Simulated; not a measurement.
Values are calculated unless marked as measured or tabulated.
Ho+, configuration [Xe] 4f11 6s1 (the NIST ground configuration). Code: a radial shooting solver on a logarithmic mesh with Libxc functionals. Model: Dirac Kohn-Sham, PBE, spin-unpolarised, spherical densities, point nucleus; open shells fill j = l - 1/2 first.

Unscreened Slater integrals over Kohn-Sham orbitals (hartree). Large and small components are both included.

\begin{tabular}{lr}
integral & value \\ \hline
F0(6s1/2,6s1/2) & 0.24528 \\
F0(6s1/2,4f7/2) & 0.31902 \\
G3(6s1/2,4f7/2) & 0.012457 \\
F0(6s1/2,4f5/2) & 0.31947 \\
G3(6s1/2,4f5/2) & 0.011889 \\
F0(6s1/2,5p3/2) & 0.30477 \\
G1(6s1/2,5p3/2) & 0.025748 \\
F0(4f7/2,4f7/2) & 1.1075 \\
F2(4f7/2,4f7/2) & 0.50815 \\
F4(4f7/2,4f7/2) & 0.31555 \\
F6(4f7/2,4f7/2) & 0.22613 \\
F0(4f7/2,4f5/2) & 1.1191 \\
F2(4f7/2,4f5/2) & 0.51436 \\
F4(4f7/2,4f5/2) & 0.31956 \\
G2(4f7/2,4f5/2) & 0.51308 \\
G4(4f7/2,4f5/2) & 0.31880 \\
G6(4f7/2,4f5/2) & 0.22851 \\
F0(4f7/2,5p3/2) & 0.69485 \\
F2(4f7/2,5p3/2) & 0.23512 \\
G2(4f7/2,5p3/2) & 0.12924 \\
G4(4f7/2,5p3/2) & 0.097282 \\
F0(4f5/2,4f5/2) & 1.1310 \\
F2(4f5/2,4f5/2) & 0.52080 \\
F4(4f5/2,4f5/2) & 0.32373 \\
F0(4f5/2,5p3/2) & 0.69815 \\
F2(4f5/2,5p3/2) & 0.23323 \\
G2(4f5/2,5p3/2) & 0.12561 \\
G4(4f5/2,5p3/2) & 0.095017 \\
F0(5p3/2,5p3/2) & 0.58096 \\
F2(5p3/2,5p3/2) & 0.31099 \\
\end{tabular}

The calculation behind this took 0.27 s (wall time) on one thread (processor not recorded).
